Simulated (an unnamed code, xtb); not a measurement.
## C3H5Na: which of two isomers lies lower

Structure I is `C/C=[CH]/[Na]`, a singlet and structure II is `C/C=[CH]\[Na]`, a singlet. Both are isolated molecules in the gas phase, relaxed with PBE0-D3(BJ)/def2-SVP.

I (Å):

```xyz
9

C    -0.8708   -0.0577    1.4521
C     0.4306   -0.2247    1.1507
C     1.1774    0.3870   -0.0043
Na   -1.8558   -1.0584    3.2432
H    -1.3914    0.6112    0.7367
H     1.0695   -0.8686    1.7832
H     1.6131   -0.3846   -0.6649
H     0.5140    1.0202   -0.6144
H     2.0227    1.0110    0.3387
```

II (Å):

```yaml
atoms:
  - { symbol: C, position_ang: [-0.7806, 1.6672, 0.5743] }
  - { symbol: C, position_ang: [0.0844, 1.0074, -0.4612] }
  - { symbol: C, position_ang: [0.6910, -0.1863, -0.3509] }
  - { symbol: Na, position_ang: [0.4802, -1.4567, 1.5391] }
  - { symbol: H, position_ang: [-0.8724, 1.0407, 1.4811] }
  - { symbol: H, position_ang: [-0.3777, 2.6469, 0.8887] }
  - { symbol: H, position_ang: [-1.8026, 1.8591, 0.2003] }
  - { symbol: H, position_ang: [0.1905, 1.6180, -1.3795] }
  - { symbol: H, position_ang: [1.2767, -0.4640, -1.2455] }
```

Runs give these differences E(II) − E(I): GFN2-xTB −7.81 kJ/mol; HF/STO-3G −0.42 kJ/mol (at GFN2-xTB geometries); r2SCAN-D4/def2-SVP −3.91 kJ/mol (at GFN2-xTB geometries).

Q: Estimate E(II) − E(I) at the level CCSD(T)/def2-TZVP.

A: Too close to call at this level: CCSD(T)/def2-TZVP gives E(II) − E(I) = −3.26 kJ/mol.

Level by level:

| level | geometry | E(II) − E(I) (kJ/mol) | departure from the last row (kJ/mol) | job, with rough time for the two |
| --- | --- | --- | --- | --- |
| GFN2-xTB | GFN2-xTB | −7.81 | −4.55 | optimisation |
| HF/STO-3G | GFN2-xTB | −0.42 | +2.84 | single point, 0.22 s |
| r2SCAN-D4/def2-SVP | GFN2-xTB | −3.91 | −0.65 | single point, 3.3 s |
| PBE0-D3(BJ)/def2-SVP | PBE0-D3(BJ)/def2-SVP | −4.19 | −0.93 | optimisation, 19 s |
| HF/def2-TZVP | PBE0-D3(BJ)/def2-SVP | −1.43 | +1.82 | part of the CCSD(T) run |
| MP2/def2-TZVP | PBE0-D3(BJ)/def2-SVP | −3.08 | +0.18 | part of the CCSD(T) run |
| CCSD(T)/def2-TZVP | PBE0-D3(BJ)/def2-SVP | −3.26 |  | single point, 76 s |

As drawn, both hold the same kinds of bond in the same numbers.

The largest departure from CCSD(T)/def2-TZVP is that of GFN2-xTB, 4.55 kJ/mol.

With harmonic frequencies from PBE0-D3(BJ)/def2-SVP (ideal gas, rigid rotor, one conformer each, 298.15 K, 1 atm): on the last row, ΔE + ΔZPE = −3.46, ΔH = −3.83, ΔG = −3.42 kJ/mol.

The correlated steps freeze 4 core orbitals; the last core shell of Na is correlated, in a basis made for valence electrons. Run with the unnamed code, xtb 6.7.1; the last row on 2 threads of Arm Neoverse V1 on a shared host.
